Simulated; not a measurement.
Question: Charge is removed step by step from the 2p level of N, starting from [He] 2s2 2p3. Level of theory: scalar-relativistic Kohn-Sham, PBEsol, spin-unpolarised, spherical densities, finite nucleus; Fermi nuclear charge, rms radius 2.5582 fm (a radial shooting solver on a logarithmic mesh with Libxc functionals). At the starting occupation the eigenvalue is -7.036 eV. Estimate the energy to remove one whole electron from this level, the eigenvalue at the end, and how far E(n) bends from a straight line.

Answer: Delta-SCF 13.521 eV; final eigenvalue -20.598 eV; the deviation from the straight line is -1.698 eV at 0.5 electron removed, the largest on the grid computed. Slater's transition state (half an electron removed) gives 13.374 eV. Integrating minus the eigenvalue over the occupation (Janak's theorem) gives 13.521 eV. In this scalar-relativistic scheme the density is built from large components alone, so the theorem holds only approximately. The mean slope of the eigenvalue, de/dn, is 13.6 eV per electron. Ionisation energy of N in the NIST Atomic Spectra Database: 14.534 eV (measured).

Beside tabulated values, note that spin-unpolarised runs miss the spin-polarisation part of the exchange energy of open shells.

Time and hardware: 11 timed runs behind this took 0.04 s of wall time each, on one thread (processor not recorded).
